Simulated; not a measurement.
Reactions of CH7ClOSi2, SMILES `C[SiH](Cl)[SiH2]O`.

Calculated with an electronic-structure code (gas phase, PBE0-D4/def2-TZVP geometries, no zero-point term in ΔE). CCSD(T)/CBS is the MP2 limit (def2-TZVPP, def2-QZVPP) plus CCSD(T) − MP2 in def2-TZVPP, frozen cores. This one scheme is used for every species. Functionals use def2-TZVPP. B3LYP here is the variant with VWN-RPA as its local correlation; programs differ in this. def2 core potentials past Kr. For Ge, Sb outer-core shells are correlated without core-valence functions, which leaves a few kJ/mol of doubt a bond. Scalar relativity is left out up to krypton. One conformer a species, not always the lowest. Close contacts that the SMILES don't draw, and that count in the energies: Al···Cl 2.52 Å in `C[SiH](Cl)[SiH2][AlH2]`.

```tsv
reaction	HF/CBS(def2) (kJ/mol)	ωB97X-V (kJ/mol)	CCSD/CBS(def2) (kJ/mol)	B3LYP-D4 (kJ/mol)	CCSD(T)/CBS(def2) (kJ/mol)
`C[SiH](Cl)[SiH2]O` + `CC(=N)O` → `C/N=C(\C)O` + `O[SiH2][SiH2]Cl`	79	79	83	80	83
`C[SiH](Cl)[SiH2]O` + `O[SiH2]F` → `O[SiH2]O[SiH2]F` + `C[SiH2]Cl`	-172	-133	-142	-134	-137
`C[SiH](Cl)[SiH2]O` + `BS` → `BS[SiH](C)Cl` + silanol	-69	-60	-64	-58	-65
`C[SiH](Cl)[SiH2]O` + `C=C[SiH2]N` → `C=C[SiH2]N[SiH2]O` + `C[SiH2]Cl`	-100	-82	-88	-82	-87
`C[SiH](Cl)[SiH2]O` + `[CH3][SbH][SH]` → `C[S][SbH][CH3]` + `O[SiH2][SiH2]Cl`	60	62	62	61	61
`C[SiH](Cl)[SiH2]O` + `PS` → `O[SiH2]PS` + `C[SiH2]Cl`	-33	-30	-33	-30	-34
`C[SiH](Cl)[SiH2]O` + `S[SiH](Cl)Cl` → `O[SiH2]S[SiH](Cl)Cl` + `C[SiH2]Cl`	-90	-86	-89	-85	-90
`C[SiH](Cl)[SiH2]O` + GeH₄ → `C[SiH](Cl)[GeH3]` + silanol	-23	-17	-23	-17	-22
`C[SiH](Cl)[SiH2]O` + `S[SiH2]Cl` → `C[SiH](Cl)S[SiH2]Cl` + silanol	-79	-75	-79	-76	-81
`C[SiH](Cl)[SiH2]O` + `[AlH2][SiH3]` → `C[SiH](Cl)[SiH2][AlH2]` + silanol	-17	-38	-36	-35	-41
```

Largest T1 diagnostic: 0.015, for `BS`.

Wall times of runs on species here (5 to 15 atoms): PBE0-D4/def2-TZVPP single point (24 runs), 0.55 to 6.5 s each on 2 to 4 threads, plus one NVIDIA H100 GPU for 3 of the runs; PBE0-D4/def2-TZVP vibrational analysis (18 runs), 8 s to 5.3 min each on 2 to 4 threads. They ran on various AMD EPYC, Arm Neoverse and Intel Xeon processors (where recorded). Some hosts and some GPUs were shared, so the times are rough. The program was a development build.
